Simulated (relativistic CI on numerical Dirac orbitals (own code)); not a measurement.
Computed by Dirac-Coulomb-Breit CI, separate exchange-only KLI orbitals for each configuration, a model potential for QED, unscaled Slater integrals (own radial code, finite nucleus).

Configuration list (outside the closed core [Kr] 4d10 4f14): 5s2.5p6.5d, 5s2.5p6.5f, 5s2.5p5.5d2, 5s2.5p6.5g, 5s2.5p5.5d.5f, 5s2.5p6.6s, 5s.5p6.5d2, 5s2.5p5.5d.5g, 5s2.5p6.6p, 5s.5p6.5d.5f, 5s2.5p6.6d, 5s2.5p5.5d.6s, 5s.5p6.5d.5g, 5s2.5p6.6f, 5s2.5p5.5d.6p, 5s2.5p6.7s, 5s2.5p6.6g, 5s2.5p6.7p, 5s.5p6.5f.6s, 5p6.5d3, 5p5.5d4, 5p5.5d3.5f, 5p6.5d.5f2, 5p6.5f3, 5p5.5d2.5f2, 5p6.5f2.5g, 5p5.5d.5f3, 5p6.5f2.6s, 5s.5p6.5f2, 5s.5p5.5f3. Double excitations out of closed p, d and f shells are left out; levels of such configurations are missing from the list, as are those of other unlisted configurations, and high levels can miss mixing partners. These lack a partner that the ground configuration has and come out too high: 5s2.5p5.5d.5g, 5s2.5p5.5d.6s, 5s2.5p5.5d.6p, 5s2.5p6.6p, 5s2.5p6.6d.

At this charge energies of transitions that change n are usually good to better than 1 %, and those within a shell (Δn = 0) to a few per cent.

Outline of the computed level scheme of Mt XLI. Lowest level of each configuration: 5s2.5p6.5d 2D_3/2 at 0.000 eV; 5s2.5p5.5d2 4D°_3/2 at 153.679 eV; 5s2.5p6.5f 2F°_5/2 at 244.441 eV; 5s2.5p6.6s 2S_1/2 at 312.074 eV; 5s2.5p6.6p 2P°_1/2 at 365.210 eV; 5s2.5p5.5d.5f 4G_5/2 at 380.653 eV.

Some strong electric-dipole decays among the lowest 45 levels: 5s2.5p5.5d2 2D°_3/2 → 5s2.5p6.5d 2D_3/2 (1.1e+13 s⁻¹); 5s2.5p5.5d2 2P°_1/2 → 5s2.5p6.5d 2D_3/2 (6.1e+12 s⁻¹); 5s2.5p6.5f 2F°_5/2 → 5s2.5p6.5d 2D_3/2 (3.4e+12 s⁻¹); 5s2.5p5.5d2 2D°_5/2 → 5s2.5p6.5d 2D_5/2 (2.5e+12 s⁻¹); 5s2.5p6.6p 2P°_1/2 → 5s2.5p6.5d 2D_3/2 (2.5e+12 s⁻¹); 5s2.5p6.5f 2F°_7/2 → 5s2.5p6.5d 2D_5/2 (2.2e+12 s⁻¹); 5s2.5p5.5d2 2P°_1/2 → 5s2.5p6.5d 2D_3/2 (2.2e+12 s⁻¹); 5s2.5p5.5d2 4G°_5/2 → 5s2.5p6.5d 2D_3/2 (2.1e+12 s⁻¹).

LS names give the leading component of a level, which can be under half, so a name can repeat, a term be missing and a line seem to break the LS rules.

Cost: the calculation behind this needed 14 s on one thread of Arm Neoverse V1. The host was shared with other jobs.
